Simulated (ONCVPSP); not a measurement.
Building the ONCV potential for Ge (LDA (Perdew-Zunger), scalar-relativistic).

Input for ONCVPSP 4.0.1:

```
# ATOM AND REFERENCE CONFIGURATION
# atsym  z   nc   nv     iexc    psfile
  Ge 32.00    6    2        3      upf
#
#   n    l    f
    1    0    2.00
    2    0    2.00
    2    1    6.00
    3    0    2.00
    3    1    6.00
    3    2   10.00
    4    0    2.00
    4    1    2.00
#
# PSEUDOPOTENTIAL AND OPTIMIZATION
# lmax
    2
#
#   l,   rc,      ep,       ncon, nbas, qcut
    0    1.40    0.00    4    8    5.90
    1    1.70    0.00    4    8    4.40
    2    1.80    0.18    4    7    4.80
#
# LOCAL POTENTIAL
# lloc, lpopt,  rc(5),   dvloc0
    4    5    1.25    0.00
#
# VANDERBILT-KLEINMAN-BYLANDER PROJECTORs
# l, nproj, debl
    0    2    1.90
    1    2    1.10
    2    1    2.30
#
# MODEL CORE CHARGE
# icmod, fcfact, rcfact
    3    4.75    1.60
#
# LOG DERIVATIVE ANALYSIS
# epsh1, epsh2, depsh
   -2.00    5.00    0.02
#
# OUTPUT GRID
# rlmax, drl
    6.00    0.01
#
# TEST CONFIGURATIONS
# ncnf
    4
# nvcnf
#   n    l    f
    2
    4    0    2.00
    4    1    1.00
#
    2
    4    0    2.00
    4    1    0.00
#
    2
    4    0    1.00
    4    1    0.00
#
    2
    4    0    1.00
    4    1    2.00
#
```

Command:

```bash
oncvpsp.x < Ge.dat > Ge.out
```

Resulting log (shortened: citation, most of the input echo, consistency checks and plot data are left out):

```
ONCVPSP  (Optimized Norm-Conservinng Vanderbilt PSeudopotential)
scalar-relativistic version 4.0.1

#   n    l    f        energy (Ha)
    1    0    2.00    -4.0208063E+02
    2    0    2.00    -5.0326443E+01
    2    1    6.00    -4.4027922E+01
    3    0    2.00    -6.1640931E+00
    3    1    6.00    -4.2401298E+00
    3    2   10.00    -1.0860681E+00
    4    0    2.00    -4.3912683E-01
    4    1    2.00    -1.4892182E-01

Reference configufation results
  iterations    27
  all-electron total energy (Ha)   -2.09589639D+03

Begin loop to  construct optimized pseudo wave functions
and semi-local pseudopoentials for all angular momenta

   Wellstate for l =  0  n =  5
     eigenvalue =   1.4609
     asymptotic potential =   1.9609
     half-point radius =  2.7137

Calculating optimized projector #   1

 for l=   0

    Fraction of norm inside rc  0.176092
    Optimizing pswf for qcut=   5.90 a_B^-1,  ecut=  17.38 Ha
    Residual kinetic energy error=  5.28D-04 Ha

    Energy error per electron        Cutoff
         Ha          eV             Ha
         0.01000     0.27211        5.55
         0.00100     0.02721       14.02
         0.00010     0.00272       76.76
         0.00001     0.00027       95.59

Calculating optimized projector #   2

 for l=   0

    Fraction of norm inside rc  0.143920
    Optimizing pswf for qcut=   5.90 a_B^-1,  ecut=  17.38 Ha
    Residual kinetic energy error=  1.32D-04 Ha

    Energy error per electron        Cutoff
         Ha          eV             Ha
         0.01000     0.27211        9.08
         0.00100     0.02721       12.27
         0.00010     0.00272       22.58
         0.00001     0.00027      117.84

   Wellstate for l =  1  n =  5
     eigenvalue =   0.9511
     asymptotic potential =   1.4511
     half-point radius =  3.7825

Calculating optimized projector #   1

 for l=   1

    Fraction of norm inside rc  0.148999
    Optimizing pswf for qcut=   4.40 a_B^-1,  ecut=   9.69 Ha
    Residual kinetic energy error=  1.32D-04 Ha

    Energy error per electron        Cutoff
         Ha          eV             Ha
         0.01000     0.27211        1.92
         0.00100     0.02721        6.83
         0.00010     0.00272       10.07
         0.00001     0.00027       28.09

Calculating optimized projector #   2

 for l=   1

    Fraction of norm inside rc  0.175712
    Optimizing pswf for qcut=   4.40 a_B^-1,  ecut=   9.69 Ha
    Residual kinetic energy error=  2.80D-03 Ha

    Energy error per electron        Cutoff
         Ha          eV             Ha
         0.01000     0.27211        4.48
         0.00100     0.02721       35.06
         0.00010     0.00272       88.91
         0.00001     0.00027      102.47

   Wellstate for l =  2  n =  4
     eigenvalue =   0.1800
     asymptotic potential =   0.6800
     half-point radius =  7.3088

Calculating optimized projector #   1

 for l=   2

    Fraction of norm inside rc  0.029765
    Optimizing pswf for qcut=   4.79 a_B^-1,  ecut=  11.50 Ha
    Residual kinetic energy error=  5.54D-03 Ha

    Energy error per electron        Cutoff
         Ha          eV             Ha
         0.01000     0.27211        8.93
         0.00100     0.02721       40.88
         0.00010     0.00272       52.55
         0.00001     0.00027       72.39

Construct Vanderbilt / Kleinmman-Bylander projectors

B matrix Hermiticity error, ll=   0
   1   2    1.3043E-04

  Orthonormal projector coefficients -9.8628E+00  3.6450E+00

B matrix Hermiticity error, ll=   1
   1   2    4.7172E-05

  Orthonormal projector coefficients  1.0069E+01  2.0766E+00

Model core correction analysis
  based on d2Exc/dn_idn_j

d2excae - all-electron derivatives

   -2.891894D-02   -2.276699D-02
   -2.276639D-02   -2.449944D-02

d2excps - pseudofunction derivatives with no core correction

   -4.204688D-02   -2.893500D-02
   -2.893868D-02   -2.761029D-02

rms 2nd derivative error    8.033706E-03

rmatch, rhocmatch    1.5203    0.6932

Teter function model core charge with specified parameters

d2excps - pseudofunction derivatives with core correction

   -2.637954D-02   -2.048345D-02
   -2.048238D-02   -2.247756D-02

rms 2nd derivative error    2.289534E-03

Pseudoatom total energy   -3.930329

Diagnostic tests using Vanderbilt-Kleinman-Bylander pseudopotentials
  1 or more projectors used as specified by nproj input data

   l    rcore       rmatch      e in        delta e   norm test  slope test

   0   1.4065956   1.4493029  -0.4391268   0.0000008   1.0000511   1.0000402
run_diag: lschvkbbe ERROR   2   1   0  60  1.46087317E+00  1.26478585E+00
   0   1.4065956   1.4493029   1.4608732  -0.1960873   0.0822396   0.1013478

   1   1.7033529   1.7550704  -0.1489218   0.0000017   1.0000236   1.0000168
   1   1.7033529   1.7550704   0.9510782   0.0000097   1.0001527   1.0001527

   2   1.8083582   1.8632638   0.1800000   0.0000080   1.0000026   1.0000026

 Testing for bound ghosts
   n   l    E NL Schr. Eq   E Basis Diag.   E Cutoff

       0                       -7.507659    131.17  WARNING - GHOST(-)
   1   0       -0.439126       -0.410632    131.17

   2   1       -0.148920       -0.114307    103.42

 Testing for highly-localized positive-energy ghosts
       l    <radius>/rc     E Basis Diag.   E Cutoff

Test configuration 0

   n   l     f        eae           eps        diff
   1   0  2.0000 -402.08062977
   2   0  2.0000  -50.32644349
   2   1  6.0000  -44.02792195
   3   0  2.0000   -6.16409306
   3   1  6.0000   -4.24012984
   3   2 10.0000   -1.08606808
   4   0  2.0000   -0.43912683   -0.43912606    7.73D-07
   4   1  2.0000   -0.14892182   -0.14892012    1.70D-06

    Total energies and differences
      AE_ref= -2.09589639D+03  AE_tst= -2.09589639D+03  dif=  0.00D+00
      PS_ref= -3.93032887D+00  PS_tst= -3.93032887D+00  dif=  0.00D+00
      PSP excitation error=  0.00D+00

Test configuration 1

   n   l     f        eae           eps        diff
   1   0  2.0000 -402.41758753
   2   0  2.0000  -50.66042885
   2   1  6.0000  -44.36231138
   3   0  2.0000   -6.49785183
   3   1  6.0000   -4.57387974
   3   2 10.0000   -1.41893132
   4   0  2.0000   -0.74035930   -0.74293289   -2.57D-03
   4   1  1.0000   -0.42168356   -0.42381807   -2.13D-03

    Total energies and differences
      AE_ref= -2.09589639D+03  AE_tst= -2.09561576D+03  dif=  2.81D-01
      PS_ref= -3.93032887D+00  PS_tst= -3.64886907D+00  dif=  2.81D-01
      PSP excitation error= -8.27D-04

Test configuration 2

   n   l     f        eae           eps        diff
   1   0  2.0000 -402.82896647
   2   0  2.0000  -51.06524012
   2   1  6.0000  -44.76797458
   3   0  2.0000   -6.90170724
   3   1  6.0000   -4.97763329
   3   2 10.0000   -1.82065486
   4   0  2.0000   -1.08907448   -1.09904567   -9.97D-03

    Total energies and differences
      AE_ref= -2.09589639D+03  AE_tst= -2.09503822D+03  dif=  8.58D-01
      PS_ref= -3.93032887D+00  PS_tst= -3.06617945D+00  dif=  8.64D-01
      PSP excitation error= -5.98D-03

Test configuration 3

   n   l     f        eae           eps        diff
   1   0  2.0000 -403.35941620
   2   0  2.0000  -51.58307756
   2   1  6.0000  -45.28693060
   3   0  2.0000   -7.41953739
   3   1  6.0000   -5.49488862
   3   2 10.0000   -2.33266366
   4   0  1.0000   -1.50304580   -1.52887141   -2.58D-02

    Total energies and differences
      AE_ref= -2.09589639D+03  AE_tst= -2.09374397D+03  dif=  2.15D+00
      PS_ref= -3.93032887D+00  PS_tst= -1.75465311D+00  dif=  2.18D+00
      PSP excitation error= -2.33D-02

Test configuration 4

   n   l     f        eae           eps        diff
   1   0  2.0000 -402.48308540
   2   0  2.0000  -50.72362173
   2   1  6.0000  -44.42540208
   3   0  2.0000   -6.56285514
   3   1  6.0000   -4.63863732
   3   2 10.0000   -1.48192683
   4   0  1.0000   -0.77648231   -0.78024549   -3.76D-03
   4   1  2.0000   -0.45009256   -0.45274328   -2.65D-03

    Total energies and differences
      AE_ref= -2.09589639D+03  AE_tst= -2.09529322D+03  dif=  6.03D-01
      PS_ref= -3.93032887D+00  PS_tst= -3.32553026D+00  dif=  6.05D-01
      PSP excitation error= -1.63D-03
```

Note: ghosts flagged at negative energy: s at -204.3 eV; no localised positive-energy state flagged. A true bound ghost makes a file unfit for plane-wave use.

The run took about 4.5 s on one core of a shared server CPU.
